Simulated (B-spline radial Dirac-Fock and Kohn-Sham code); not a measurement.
## Ionisation of each subshell: Ra³⁸⁺

System: the Ra³⁸⁺ ion, configuration [Kr] 4d10 4f4; nuclear rms radius 5.7211 fm (A = 226).

Input of the calculation (task.json; shells as n, l, electrons):

```json
{"items": [{
  "Z": 88,
  "q": 38,
  "cfg": [[1, 0, 2], [2, 0, 2], [2, 1, 6], [3, 0, 2], [3, 1, 6], [3, 2, 10], [4, 0, 2], [4, 1, 6], [4, 2, 10], [4, 3, 4]],
  "A": 226,
  "rrms": 5.7211,
  "do": ["binding"]
}]}
```

Launch: `python xray_run.py task.json out`

The computed values come from a radial finite-basis atomic code: relaxed Dirac-Fock hole states (ΔSCF) with Breit and QED corrections and a finite nucleus. No correlation. Energies are counted from the vacuum level.

All terms are in eV, carry their sign (relaxation lowers the binding energy) and add up to the binding energy; ⟨r⟩ is the mean radius of the orbital in the initial state.

| subshell | −ε (Koopmans) | relaxation | Breit | self-energy | vacuum polarisation | binding energy | ⟨r⟩ (bohr) |
| --- | --- | --- | --- | --- | --- | --- | --- |
| K | 106152.8 | -75.96 | -411.74 | -285.77 | 66.98 | 105446.3 | 0.015 |
| L1 | 20894.4 | -36.20 | -50.68 | -45.35 | 10.17 | 20772.3 | 0.060 |
| L2 | 20144.9 | -41.58 | -83.35 | -3.05 | 1.00 | 20017.9 | 0.049 |
| L3 | 17065.7 | -36.44 | -46.48 | -4.07 | -0.31 | 16978.4 | 0.059 |
| M1 | 6371.5 | -12.97 | -10.41 | -10.75 | 2.38 | 6339.7 | 0.156 |
| M2 | 6034.8 | -14.18 | -17.18 | -1.00 | 0.26 | 6002.7 | 0.147 |
| M3 | 5318.6 | -12.10 | -9.16 | -1.10 | -0.09 | 5296.2 | 0.164 |
| M4 | 4784.9 | -14.83 | -7.76 | 0.68 | -0.10 | 4762.8 | 0.142 |
| M5 | 4637.6 | -14.07 | -5.26 | 0.30 | -0.10 | 4618.5 | 0.147 |
| N1 | 2595.4 | -2.47 | -2.96 | -3.14 | 0.70 | 2587.5 | 0.329 |
| N2 | 2443.3 | -2.61 | -4.78 | -0.28 | 0.08 | 2435.7 | 0.326 |
| N3 | 2234.9 | -2.09 | -2.45 | -0.32 | -0.03 | 2230.0 | 0.354 |
| N4 | 1989.8 | -2.34 | -1.92 | 0.18 | -0.03 | 1985.7 | 0.346 |
| N5 | 1948.5 | -2.15 | -1.22 | 0.08 | -0.03 | 1945.2 | 0.354 |
| N6,7 | 1656.3 | -2.60 | -0.24 | 0.14 | -0.02 | 1653.5 | 0.331 |

For the deepest level, K (1s), the Breit terms make up -0.390 % of the binding energy, QED -0.207 % and orbital relaxation -0.072 %.

Spin-orbit splittings: 2p 3039.5 eV, 3p 706.6 eV, 3d 144.3 eV, 4p 205.7 eV, 4d 40.48 eV.

Going to the tabulated ground configuration of the next ion removes an electron from N6,7 (4f), computed at 1653.5 eV. NIST lists 1680 ± 80 eV as the ionisation energy of this species (theoretical), +26.47 eV from the computed value, within the stated uncertainty.
